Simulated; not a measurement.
**Abstraction of F: C2H2F4 + GeH3 → C2H2F3 + GeH3F**

Species: C2H2F4 (norflurane) `FCC(F)(F)F`, singlet; GeH3 `[GeH3]`, doublet; C2H2F3 `[CH2]C(F)(F)F`, doublet; GeH3F (fluorogermane) `[F][GeH3]`, singlet. A radical takes F: the energy is the difference in strength between the C–F bond broken and the Ge–F bond made.

Shapes, held fixed at every level: PBE0-D4/def2-TZVP. Programs: an electronic-structure code. The zero-point and thermal change to 298 K, harmonic and unscaled (PBE0-D4/def2-TZVP), is -6.9 kJ/mol.

| level | kind | ΔH(298 K) (kJ/mol) | less CCSD(T)/def2-TZVPP | core time (sum over the molecules) |
| --- | --- | --- | --- | --- |
| PBE-D4/def2-TZVPP | GGA | -60.0 | +10.5 | 25 s |
| B3LYP-D4/def2-TZVPP | global hybrid | -70.5 | 0.0 | 36 s |
| BHLYP-D4/def2-TZVPP | global hybrid | -77.3 | -6.8 | 29 s |
| PBE0-D4/def2-TZVPP | global hybrid | -63.0 | +7.5 | 27 s |
| CCSD(T)/def2-SVP | coupled cluster or CI | -55.8 | +14.7 | 76 s |
| CCSD/def2-SVP | coupled cluster or CI | -58.8 | +11.7 | – |
| CCSD/def2-TZVPP | coupled cluster or CI | -73.0 | -2.5 | – |
| CCSD(T)/def2-TZVPP | coupled cluster or CI | -70.5 | 0.0 | 32 min |

The highest level, CCSD(T)/def2-TZVPP, gives ΔH(298 K) = -70.5 kJ/mol; the levels span -77.3 to -55.8. The column of differences is taken from that level and isn't an error. No measured value is set beside it here. Open shells run unrestricted unless RO is named. Relativity is left out for Ge unless named. Correlated rows may include outer-core shells of Ge, which these sets cover unevenly. Core time is wall time times threads, on shared x86 and Arm servers, and rough.

Cost: 28 timed runs behind this (inputs of 4 to 8 atoms) took 0.7 s to 5.7 min of wall time each (median 2.8 s), on 2 to 4 threads (processor not recorded). For example: PBE-D4/def2-TZVPP single point (4 runs), 0.7 to 3.3 s each; BHLYP-D4/def2-TZVPP single point (4 runs), 0.8 to 3.9 s each; CCSD(T)/def2-SVP single point (4 runs), 0.75 to 13 s each; CCSD(T)/def2-TZVPP single point (4 runs), 2.8 s to 5.7 min each. This isn't a like-for-like benchmark. The program was a development build.
